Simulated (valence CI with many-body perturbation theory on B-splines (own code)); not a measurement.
Pa18+: magnetic and hyperfine properties of the levels

Method: valence CI with perturbative core correlation (CI+MBPT): five valence electrons over a frozen Dirac-Fock core [Xe] 4f14, radial functions for each j: 7 s, 7 p, 8 d, 6 f, 4 g, 1 h, with the one-electron correlation potential Σ1 (screened to all orders), the two-electron term Σ2, the three-electron term Σ3, Breit, model QED; selected single and double excitations, second order for the rest, scaled by the run's own slope (own B-spline code, finite nucleus).

No measured levels were compared; by estimate terms of the open shell hold to 2 to 4 % of their energy, and close levels can change places. Among the levels kept, up to 720 cm⁻¹ of a level comes from second order outside the variational space, and about a tenth of that is noise between levels of different J, which matters for small intervals. Excitations out of the core, of the other parity, are not computed and may begin above about 72.9 eV (a cautious bound); beyond it only levels of the ground parity were kept, without lifetimes.

A/g_I is the dipole constant over the nuclear g factor μ/I (μ in nuclear magnetons, uniformly magnetised nucleus), B/Q the quadrupole constant per barn. Both hold the static response of the core; the bare values leave it out. Large factors of s and p1/2 electrons are usually good to 5 to 10 %; those of open d and f shells near neutrality can be off by tens of per cent, and small factors of p3/2, d and f electrons come from cancelling terms and can be off by a factor of two or in sign, in half-filled shells by more. B is blank for J = 1/2, where it vanishes, and for nearly pure S terms. Energies count from the lowest level.

Levels are named by their leading jj configuration (3d3/2^4 stands for four electrons in 3d with j = 3/2), which in mixed levels can hold well under half, so a name can repeat and another be missing. Letters in brackets count levels of one name in rising energy.

| Level | E (cm⁻¹) | g | A/g_I (MHz) | A/g_I bare | B/Q (MHz/b) | B/Q bare |
| --- | --- | --- | --- | --- | --- | --- |
| (5d3/2^4 5d5/2) J=5/2 | 0 | 1.392 | 1060 | 3140 | 6510 | 5650 |
| (5d3/2^3 5d5/2^2) J=5/2 [a] | 51312 | 1.331 | 565 | 2060 | 3230 | 2800 |
| (5d3/2^3 5d5/2^2) J=7/2 [a] | 71766 | 1.165 | 3400 | 4220 | 9290 | 8360 |
| (5d3/2^3 5d5/2^2) J=3/2 [a] | 73867 | 1.201 | 4110 | 5350 | 7130 | 6410 |
| (5d3/2^3 5d5/2^2) J=11/2 | 76486 | 1.123 | 4750 | 5520 | -959 | -1100 |
| (5d3/2^3 5d5/2^2) J=9/2 | 82452 | 1.147 | 4080 | 4900 | 8530 | 7630 |
| (5d3/2^3 5d5/2^2) J=5/2 [b] | 86337 | 1.140 | 4300 | 5120 | 249 | 298 |
| (5d3/2^3 5d5/2^2) J=1/2 | 90045 | 1.799 | -6260 | -2660 |  |  |
| (5d3/2^3 5d5/2^2) J=7/2 [b] | 95202 | 1.087 | 5420 | 6060 | -9570 | -8610 |
| (5d3/2^3 5d5/2^2) J=3/2 [b] | 117850 | 0.785 | 10400 | 9720 | -8510 | -7670 |
| (5d3/2^2 5d5/2^3) J=5/2 [a] | 123290 | 1.271 | 812 | 1890 | 478 | 413 |
| (5d3/2^2 5d5/2^3) J=7/2 [a] | 135360 | 1.220 | 2590 | 3650 | -751 | -682 |
| (5d3/2^2 5d5/2^3) J=11/2 | 138710 | 1.086 | 4930 | 5460 | 200 | 186 |
| (5d3/2^2 5d5/2^3) J=9/2 [a] | 141200 | 1.149 | 3890 | 4680 | -1310 | -1190 |
| (5d3/2^2 5d5/2^3) J=1/2 [a] | 144760 | 0.553 | 15900 | 14600 |  |  |
| (5d3/2^2 5d5/2^3) J=13/2 | 148890 | 1.075 | 5330 | 5850 | -16.5 | -5.82 |
| (5d3/2^2 5d5/2^3) J=3/2 [a] | 149210 | 1.190 | 3560 | 4590 | 180 | 124 |
| (5d3/2^2 5d5/2^3) J=5/2 [b] | 151040 | 1.017 | 6240 | 6500 | -1470 | -1270 |
| (5d3/2^2 5d5/2^3) J=9/2 [b] | 161880 | 1.111 | 4620 | 5270 | 472 | 438 |
| (5d3/2^2 5d5/2^3) J=7/2 [b] | 164360 | 0.992 | 6950 | 7170 | -376 | -303 |
| (5d3/2^2 5d5/2^3) J=5/2 [c] | 166230 | 1.048 | 5690 | 6080 | 1310 | 1120 |
| (5d3/2^2 5d5/2^3) J=3/2 [b] | 169270 | 0.848 | 9300 | 8920 | 820 | 777 |
| (5d3/2^2 5d5/2^3) J=1/2 [b] | 176630 | 1.805 | -6900 | -3350 |  |  |
| (5d3/2^2 5d5/2^3) J=7/2 [c] | 178060 | 1.047 | 6020 | 6470 | 490 | 422 |
| (5d3/2^2 5d5/2^3) J=9/2 [c] | 191040 | 1.106 | 4710 | 5350 | 4020 | 3730 |
| (5d3/2 5d5/2^4) J=5/2 [a] | 206880 | 1.274 | 1480 | 2720 | -3520 | -3120 |
| (5d3/2^2 5d5/2^3) J=3/2 [c] | 213720 | 1.188 | 3310 | 4280 | -3130 | -2840 |
| (5d3/2^2 5d5/2^3) J=5/2 [d] | 219020 | 1.132 | 3450 | 4010 | 3030 | 2840 |
| (5d3/2 5d5/2^4) J=7/2 [a] | 222080 | 1.193 | 3080 | 4040 | -10900 | -9810 |
| (5d3/2 5d5/2^4) J=3/2 [a] | 227080 | 0.970 | 6220 | 6100 | -7610 | -6850 |
| (5d3/2 5d5/2^4) J=11/2 | 227300 | 1.073 | 5210 | 5690 | 765 | 938 |
| (5d3/2 5d5/2^4) J=9/2 | 237570 | 1.116 | 4400 | 5030 | -11700 | -10500 |
| (5d3/2 5d5/2^4) J=5/2 [b] | 244540 | 1.115 | 4450 | 5080 | 1220 | 1090 |
| (5d3/2 5d5/2^4) J=7/2 [b] | 248880 | 1.001 | 6350 | 6510 | 11800 | 10700 |
| (5d3/2 5d5/2^4) J=1/2 | 261860 | 1.174 | -1210 | -1330 |  |  |
| (5d3/2 5d5/2^4) J=3/2 [b] | 287220 | 0.874 | 9690 | 9560 | 11200 | 10100 |
| (5d5/2^5) J=5/2 | 309620 | 1.154 | 3290 | 3990 | -11100 | -9930 |
| (5d3/2^4 6s) J=1/2 | 754770 | 2.322 | 320000 | 301000 |  |  |
| (5d3/2^3 5d5/2 6s) J=3/2 [a] | 809070 | 1.754 | 98100 | 93300 | 2890 | 2540 |
| (5d3/2^3 5d5/2 6s) J=1/2 | 820610 | 1.181 | -98600 | -91300 |  |  |

(1) Take the isotope of mass number 231, with I = 3/2, μ = 1.99 μN and Q = -1.72 b. What is the hyperfine structure of (5d3/2^3 5d5/2^2) J=9/2?

## Answers

(1) From the table A = 5410 MHz, B = -14700 MHz. Shifts from the centre of gravity in MHz: F = 3: -51400, F = 4: -19900, F = 5: 10200, F = 6: 32800.

The calculation behind this took 24 min of wall time on one thread of Intel Xeon at 2.3 GHz. The host was shared with other jobs, which can slow a run.
